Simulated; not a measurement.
Consider the formal exchange of groups at the Si–Ga bond: `[SiH3][Ga]([Cl])[Cl]` + `CC(=O)O` → `O=C(O)C[SiH3]` + `[Cl][GaH][Cl]`.

Program: an electronic-structure code. Geometries: PBE0-D4/def2-TZVP. ΔE: electronic, gas phase. CCSD(T)/CBS is the MP2 limit (def2-TZVPP, def2-QZVPP) plus CCSD(T) − MP2 in def2-TZVPP, frozen cores. Functionals use def2-TZVPP. For Ga outer-core shells are correlated without core-valence functions, which leaves a few kJ/mol of doubt a bond. Scalar relativity is left out up to krypton. Each species was taken in one conformer, which may not be the lowest.

`[SiH3][Ga]([Cl])[Cl]`:

Z-matrix (Å, degrees):
```
Si
Ga 1 2.395
H 1 1.485 2 108.3
H 1 1.483 2 110.0 3 -120.5
H 1 1.485 2 108.5 3 118.9
Cl 2 2.143 1 122.4 3 -61.4
Cl 2 2.141 1 124.2 3 118.4
```

`CC(=O)O`:

```xyz
8

C     0.590   -0.307   -0.693
C    -0.089    0.173    0.550
O     0.440    0.378    1.608
O    -1.408    0.360    0.354
H     0.140   -1.246   -1.020
H     0.446    0.419   -1.496
H     1.650   -0.446   -0.500
H    -1.769    0.668    1.197
```

`O=C(O)C[SiH3]`:

Cartesian coordinates in Å:
```
O -1.177 0.547 1.293
C -1.060 0.571 0.096
O -1.983 1.129 -0.704
C 0.096 0.000 -0.665
Si 1.371 -0.784 0.481
H -2.682 1.466 -0.127
H 0.547 0.795 -1.267
H -0.284 -0.729 -1.387
H 2.469 -1.319 -0.370
H 1.934 0.229 1.406
H 0.768 -1.904 1.244
```

`[Cl][GaH][Cl]`:

```xyz
4

Cl    1.477   -1.385   -0.207
Ga   -0.127    0.012   -0.133
Cl   -0.157    1.263    1.588
H    -1.192    0.110   -1.248
```

```csv
level,ΔE (kJ/mol),difference from CCSD(T)/CBS
r2SCAN-D4,40.7,3.2
PBE0-D4,44.3,6.8
ωB97X-V,34.5,-3.0
PBE0,44.8,7.3
CCSD/def2-TZVPP,35.6,-1.9
HF/def2-QZVPP,31.9,-5.6
MP2/def2-QZVPP,33.1,-4.4
SCS-MP2/def2-QZVPP,32.3,-5.2
HF/CBS(def2),31.8,-5.7
MP2/CBS(def2),34.2,-3.3
CCSD(T)/CBS,37.5,0
```

Largest T1 diagnostic among the species: 0.015.

From PBE to PBE0 (25 % exact exchange), in def2-TZVPP and without D4, ΔE moves by −4.3 kJ/mol.

CCSD(T)/CBS has its own doubt, a few kJ/mol and more with outer-core shells, so smaller differences from it don't rank the levels.

Wall-clock times of runs on species here (4 to 11 atoms): PBE0-D4/def2-TZVPP single point (4 runs), 1.1 to 5 s each on 2 to 4 threads; wB97X-V/def2-TZVPP single point (4 runs), 2.8 to 11 s each on 2 to 4 threads; MP2/def2-QZVPP single point (3 runs), 8.5 to 17 s each on 2 to 4 threads; PBE0-D4/def2-TZVP vibrational analysis (3 runs), 37 to 53 s each on 2 threads, plus one NVIDIA H100 GPU for one of the runs. They ran on AMD EPYC 7R13 or Intel Xeon Platinum 8581C (where recorded). Some hosts and some GPUs were shared with other jobs. The program was a development build.
